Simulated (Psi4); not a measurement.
Someone meant to run B3LYP/STO-3G (Psi4) on C8H10, charge +1, doublet, at a GFN2-xTB geometry (a state made from the parent by changing its charge; the spin is typed, not shown lowest).

The Psi4 input:
```
memory 2 GB

molecule mol {
1 2
C     2.871523    0.086918    0.068617
C     1.408866    0.036830    0.030838
C     0.689369    0.647648   -1.027598
C    -0.676733    0.604017   -1.062177
C    -1.408104   -0.053014   -0.040548
C    -2.871028   -0.097426   -0.074922
C    -0.689275   -0.649630    1.026409
C     0.676829   -0.606053    1.060956
H     3.303848    0.153766   -0.929200
H     3.186069    0.999309    0.593531
H     3.295939   -0.745172    0.628673
H     1.237812    1.147000   -1.812300
H    -1.215563    1.068645   -1.874374
H    -3.265170   -0.974995    0.436485
H    -3.269421    0.770427    0.468260
H    -3.259758   -0.023033   -1.089575
H    -1.237906   -1.144985    1.813509
H     1.215471   -1.066701    1.875541

set {
  basis sto-3g
  reference uks
}

energy('b3lyp')
print_variables()
```

It wrote (shortened):

```
Traceback (most recent call last):
  File "psi4", line 375, in <module>

  File "<string>", line 15
SyntaxError: '{' was never closed

!--------------------------------!
!                                !
!  '{' was never closed          !
!                                !
!--------------------------------!
```

Question: What went wrong, and how is it mended?

Answer: The molecule block isn't closed. The program stops before any SCF cycle: `SyntaxError: '{' was never closed`. Mend: close it with }.
```diff
+}
```
The mended run converges to -306.85117 Eh.
